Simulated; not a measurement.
The same ligand exchange along the group Mg, Zn, Cd.

Computed with an electronic-structure code on PBE0-D4/def2-TZVP structures; ΔE is electronic, products minus reactants. CCSD(T)/CBS adds triple-zeta CCSD(T) − MP2 to the extrapolated MP2 energy (def2 sets, frozen cores). This one scheme is used for every species. DFT in def2-TZVPP. Elements past krypton have def2 core potentials. For Cd, Mg outer-core shells are correlated without core-valence functions, which leaves a few kJ/mol of doubt a bond. Scalar relativity is left out up to krypton. One conformer a species, not always the lowest.

```
                                          reaction  RPA@PBE/def2-TZVPP (kcal/mol)  PBE-D4 (kcal/mol)  CCSD(T)/CBS(def2) (kcal/mol)
`C[CH2][Mg][Cl]` + CH₃OH → `C[O][Mg][Cl]` + ethane                          -32.9              -31.9                         -34.9
`C[CH2][Zn][Cl]` + CH₃OH → `C[O][Zn][Cl]` + ethane                          -10.5               -8.5                         -11.0
`C[CH2][Cd][Cl]` + CH₃OH → `C[O][Cd][Cl]` + ethane                           -3.1               -2.8                          -3.2
```

Largest T1 diagnostic: 0.016, for `C[O][Cd][Cl]`.

Wall times of runs on species here (6 to 9 atoms): PBE-D4/def2-TZVPP single point (8 runs), 0.75 to 3.1 s each; PBE0-D4/def2-TZVP vibrational analysis (8 runs), 20 s to 1.8 min each. They ran on 2 to 4 threads of various AMD EPYC, Arm Neoverse and Intel Xeon processors (where recorded). Some hosts were shared, so the times are rough. The program was a development build.
